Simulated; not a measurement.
Reactions of `F[CH]([SiH3])[GaH2]`.

Computed with an electronic-structure code on PBE0-D4/def2-TZVP structures; ΔE is electronic, products minus reactants. CBS: MP2 limit from def2 TZ/QZ plus the TZ coupled-cluster correction, frozen cores. This one scheme is used for every species. Functionals use def2-TZVPP. B3LYP here is the variant with VWN-RPA as its local correlation; programs differ in this. Elements past krypton have def2 core potentials. For Ga, Se, Te outer-core shells are correlated without core-valence functions, which leaves a few kJ/mol of doubt a bond. Scalar relativity is left out up to krypton. Each species was taken in one conformer, which may not be the lowest. Close contacts that the SMILES don't draw, and that count in the energies: Ga···O 2.24 Å in `O[SiH2][CH2][GaH2]`.

```csv
reaction,CCSD/CBS(def2) (kcal/mol),PBE-D4 (kcal/mol),B3LYP-D4 (kcal/mol),ωB97M-V (kcal/mol),CCSD(T)/CBS(def2) (kcal/mol)
`F[CH]([SiH3])[GaH2]` + `N#CO` → `N#C[O][GaH2]` + `FC[SiH3]`,-28.4,-26.7,-29.5,-28.3,-27.9
`F[CH]([SiH3])[GaH2]` + `O[SiH2]C[TeH]` → `O[SiH2][CH2][GaH2]` + `FC([SiH3])[TeH]`,-8.4,-8.7,-7.9,-9.3,-8.9
`F[CH]([SiH3])[GaH2]` + `BO` → `B[O][GaH2]` + `FC[SiH3]`,-18.1,-16.0,-18.9,-17.9,-17.4
`F[CH]([SiH3])[GaH2]` + `C[Se][AlH][F]` → `C[Se][GaH2]` + `[F][AlH][CH](F)[SiH3]`,-0.4,-1.7,-2.0,-1.3,-0.5
`F[CH]([SiH3])[GaH2]` + `O=CO` → `O=COC(F)[SiH3]` + `[GaH3]`,12.7,12.5,11.2,10.8,12.8
```

Largest T1 diagnostic: 0.016, for `O=CO`.

Wall-clock times of runs on species here (4 to 11 atoms): PBE-D4/def2-TZVPP single point (15 runs), 0.75 to 4.6 s each on 2 to 4 threads; PBE0-D4/def2-TZVP vibrational analysis (12 runs), 13 s to 4.1 min each on 2 to 4 threads, plus one NVIDIA H100 GPU for one of the runs. They ran on various AMD EPYC and Arm Neoverse processors (where recorded). Some hosts and some GPUs were shared, so the times are rough. The program was a development build.
